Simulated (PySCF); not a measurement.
**Yb(CN)3 at several levels of theory**

Computed with PySCF 2.14.0 (density fitting, no spin-orbit coupling) at the geometry relaxed with PBE0:

```xyz
7
Yb(CN)3 (singlet in the valence; each metal's 4f electrons, 13 of them, lie in its core potential, out of spins and levels)
Yb    0.0000    0.0000    0.0000
C     2.2992    0.0000    0.0000
N     3.4652    0.0000    0.0000
C    -1.1496    1.9912    0.0000
N    -1.7326    3.0010    0.0000
C    -1.1496   -1.9911    0.0000
N    -1.7326   -3.0010    0.0000
```

```
level                                                 basis    state  HOMO (eV)  gap (eV)  charge on Yb1 (e)  population of f-type functions on Yb1 (polarisation alone where 4f lies in the core)  dipole about the centre of mass (D)  largest force component (eV/Å)
 PBE0     Yb lcecp-1-SVP with ECP59, C def2-SVP, N def2-SVP  singlet      -9.99      6.30               1.38                                                                                  0.02                                 0.00                            0.01
 BP86                                              the same  singlet      -8.36      3.99               1.19                                                                                  0.02                                 0.00                            1.69
 PBE0  Yb lcecp-1-TZVP with ECP59, C def2-TZVP, N def2-TZVP  singlet     -10.08      6.31               1.61                                                                                  0.02                                 0.00                            0.94
```

In the lcecp rows the 4f levels are missing from HOMO and gap, and the state counts the valence alone.

Charges are Mulliken's, which hang on the basis. The relaxation used the grid (50, 194), these runs (75, 302) or, all-electron (x2c bases, spin-free X2C Hamiltonian), (99, 590).

What does HF with Yb lcecp-1-SVP with ECP59, C def2-SVP, N def2-SVP give here?

state singlet, HOMO (eV) -13.07, gap (eV) 12.07, charge on Yb1 (e) 1.80, population of f-type functions on Yb1 (polarisation alone where 4f lies in the core) 0.03, dipole about the centre of mass (D) 0.00, largest force component (eV/Å) 3.78. Time: 3.3 s on 2 threads of Arm Neoverse V1, with other jobs on the host, from an already converged density.

In the first row's basis the gap widens with exact exchange: 4.0 eV for BP86 (none); 6.3 eV for PBE0 (a fixed share); 12.1 eV for Hartree–Fock (rising or full at long range).

An lcecp potential fixes the number of 4f electrons, so in runs with it no electron can move into or out of that shell.
